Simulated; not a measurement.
The gradient vanishes at this geometry of [BHF]+ (point group C∞v).

```xyz
3

B      0.0104     0.0000    -0.0003
H      1.1793     0.0000    -0.0323
F     -1.1897     0.0000     0.0326
```
Charge +1, spin multiplicity 1.

Problem. A frequency calculation with Hartree-Fock/def2-TZVP, restricted as run follows. What does it show?

Solution. Minimum. Harmonic wavenumbers (cm⁻¹): 793, 793, 1724, 2958.
